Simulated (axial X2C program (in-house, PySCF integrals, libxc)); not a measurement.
## TsF: cheaper levels and CCSD(T), with spin–orbit coupling

Computed with an in-house relativistic program for diatomic molecules. Two-component (2c) means X2C with spin–orbit coupling and atomic mean-field two-electron Coulomb and Gaunt terms. Basis: Ts dyall-cv3z [14s16p11d8f1g], F dyall-av3z [7s6p3d2f] (cores contracted in-house); Gaussian nuclei, density fitting, unrestricted open shells. Masses: Ts 294 u (mass number), F 18.998 u.

State: Ω = 0 (closed shell); fragments Ts + F.

| level | Re (Å) | ωe (cm⁻¹) | De (eV) |
| --- | --- | --- | --- |
| PBE0 | 2.221 | 465.3 | 3.20 |
| HF | 2.222 | 472.8 | 1.30 |
| MP2 | 2.235 | 465.5 | 3.53 |
| CCSD | 2.232 | 465.9 | 3.07 |
| LDA | 2.206 | 471.6 | 4.37 |

Correlated methods: 14 electrons correlated (number of frozen shells: Ts 6 s, 5 p, 4 d, 2 f; F 1 s), 244 virtual spin orbitals or spinors in MP2, 90 natural virtuals in coupled cluster.

CCSD(T), same Hamiltonian and basis:

Re = 2.239 Å, ωe = 460.5 cm⁻¹, De = 3.21 eV; T1 = 0.017 (Lee–Taylor normalisation).

**Question.** Give the differences from CCSD(T) in the columns below.

**Answer.** 

| level | ΔRe (Å) | Δωe (cm⁻¹) | ΔDe (eV) |
| --- | --- | --- | --- |
| PBE0 | -0.018 | 5 | -0.01 |
| HF | -0.017 | 12 | -1.91 |
| MP2 | -0.004 | 5 | 0.32 |
| CCSD | -0.007 | 5 | -0.14 |
| LDA | -0.033 | 11 | 1.16 |

The state is a single determinant with fixed occupations, the lowest that a limited PBE0 search found. Closed shells are restricted here (equal orbitals for both partners); the stretched side of such a curve lies too high. Dissociation energies refer to the lowest single-determinant-based atoms at the same level and basis. Coupled cluster ran in a truncated set of natural virtual spinors; the MP2 energy of the rest was added. (T) has no such correction and the atoms are truncated less, which lowers De at CCSD(T) by a hundredth of an eV or more. In 2c an atomic determinant is not the ground J level, so De misses part of the atomic spin–orbit lowering. This holds for PBE0, LDA. Without a current term, density functionals place determinants with orbital angular momentum somewhat too high. With the outer-core shells frozen, correlated bond lengths of heavy atoms tend to come out a few hundredths of an ångström too long.

Time and hardware: 5 timed runs behind this (inputs of 2 atoms) needed 3 to 67 s of wall time each (median 7.5 s), on one thread of Intel Xeon at 2.3 GHz. The hosts were shared with other jobs.
